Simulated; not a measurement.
Consider the hydrogenolysis of a C–Cl bond: `Cl[CH2][ZnH]` + H₂ → `[CH3][ZnH]` + HCl.

Gas-phase electronic energies from the program, PBE0-D4/def2-TZVP geometries. CCSD(T)/CBS adds triple-zeta CCSD(T) − MP2 to the extrapolated MP2 energy (def2 sets, frozen cores). This one scheme is used for every species. DFT in def2-TZVPP. Scalar relativity is left out up to krypton.

`Cl[CH2][ZnH]`:

```xyz
6

Cl    1.677   -0.419   -0.933
C     0.202   -0.658    0.078
Zn   -0.696    1.079    0.103
H    -0.370   -1.459   -0.388
H     0.545   -1.006    1.052
H    -1.359    2.465    0.088
```

H₂:

Z-matrix (Å, degrees):
```
H
H 1 0.746
```

`[CH3][ZnH]`:

```xyz
6

C    -0.629    0.078   -0.316
Zn    1.095   -0.137    0.550
H    -1.274    0.752    0.254
H    -0.515    0.494   -1.320
H    -1.145   -0.881   -0.407
H     2.467   -0.308    1.239
```

HCl:

Z-matrix (Å, degrees):
```
Cl
H 1 1.279
```

```
        level  ΔE (kcal/mol)
       PBE-D4          -20.8
      ωB97M-V          -22.1
HF/def2-TZVPP          -24.8
 HF/CBS(def2)          -24.7
```

Task: What does CCSD(T)/CBS give? (Best estimate.)

Result: The calculation gave: -21.9 kcal/mol. The listed levels differ from it by 1.1, -0.2, -2.9, -2.8 kcal/mol.

Largest T1 diagnostic among the species: 0.014.

At CCSD(T), def2-SVP lies −3.0 kcal/mol from the extrapolated value and def2-TZVPP −1.1 kcal/mol. From r2SCAN to r2SCAN0 (25 % exact exchange), in def2-TZVPP and without D4, ΔE moves by −1.0 kcal/mol.

Wall-clock times of runs on species here (2 to 6 atoms): CCSD(T)/def2-SVP single point (2 runs), 0.1 s each on 2 threads; PBE-D4/def2-TZVPP single point (4 runs), 0.1 to 2.1 s each on 2 to 4 threads; wB97M-V/def2-TZVPP single point (4 runs), 0.15 to 10 s each on 2 to 4 threads; PBE0-D4/def2-TZVP vibrational analysis (4 runs), 0.15 to 59 s each on 2 to 4 threads. The processor was Arm Neoverse V2 (where recorded). Some hosts were shared, and the program was a development build.
